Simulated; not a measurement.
Values are calculated unless marked as measured or tabulated.
F, configuration [He] 2s2 2p5 (the NIST ground configuration). Code: a radial shooting solver on a logarithmic mesh with Libxc functionals. Model: scalar-relativistic Kohn-Sham, PBEsol, spin-polarised, spherical densities, finite nucleus; open shells are filled with parallel spins first; Fermi nuclear charge, rms radius 2.8976 fm.

Radial electron density D(r) = 4 pi r^2 rho(r):

| r (bohr) | D(r) (e/bohr) | spin D(r) |
|---|---|---|
| 0.01794 | 1.321 | -4.77e-07 |
| 0.0199 | 1.570 | 0.0000129 |
| 0.02208 | 1.858 | 0.0000355 |
| 0.0245 | 2.189 | 0.0000720 |
| 0.02741 | 2.598 | 0.000135 |
| 0.03041 | 3.030 | 0.000227 |
| 0.03374 | 3.513 | 0.000366 |
| 0.03744 | 4.047 | 0.000576 |
| 0.04188 | 4.675 | 0.000915 |
| 0.04647 | 5.301 | 0.00138 |
| 0.05156 | 5.957 | 0.00207 |
| 0.05721 | 6.631 | 0.00305 |
| 0.06348 | 7.301 | 0.00446 |
| 0.07101 | 7.992 | 0.00664 |
| 0.07879 | 8.574 | 0.00952 |
| 0.08743 | 9.065 | 0.0135 |
| 0.09701 | 9.434 | 0.0191 |
| 0.1085 | 9.657 | 0.0273 |
| 0.1204 | 9.677 | 0.0377 |
| 0.1336 | 9.499 | 0.0516 |
| 0.1482 | 9.124 | 0.0698 |
| 0.1658 | 8.517 | 0.0954 |
| 0.184 | 7.804 | 0.126 |
| 0.2041 | 7.003 | 0.164 |
| 0.2265 | 6.185 | 0.211 |
| 0.2534 | 5.371 | 0.271 |
| 0.2811 | 4.757 | 0.338 |
| 0.3119 | 4.339 | 0.413 |
| 0.3461 | 4.152 | 0.495 |
| 0.3871 | 4.213 | 0.590 |
| 0.4296 | 4.478 | 0.678 |
| 0.4767 | 4.881 | 0.760 |
| 0.5289 | 5.339 | 0.830 |
| 0.5869 | 5.762 | 0.881 |
| 0.6564 | 6.084 | 0.909 |
| 0.7284 | 6.193 | 0.906 |
| 0.8082 | 6.085 | 0.873 |
| 0.8968 | 5.760 | 0.813 |
| 1.003 | 5.202 | 0.724 |
| 1.113 | 4.544 | 0.625 |
| 1.235 | 3.815 | 0.519 |
| 1.37 | 3.077 | 0.414 |
| 1.533 | 2.333 | 0.309 |
| 1.701 | 1.727 | 0.224 |
| 1.887 | 1.225 | 0.154 |
| 2.094 | 0.8319 | 0.101 |
| 2.342 | 0.5211 | 0.0590 |
| 2.599 | 0.3214 | 0.0333 |
| 2.884 | 0.1887 | 0.0173 |
| 3.2 | 0.1051 | 0.00801 |
| 3.579 | 0.05239 | 0.00292 |
| 3.971 | 0.02562 | 0.000841 |
| 4.406 | 0.01161 | 0.0000665 |

D(r) has 2 maxima, at r = 0.116, 0.728 bohr, and minima at 0.357 bohr, inside which lie 2.21 electrons.

Timing: the calculation behind this needed 0.07 s of wall time on one thread (processor not recorded).
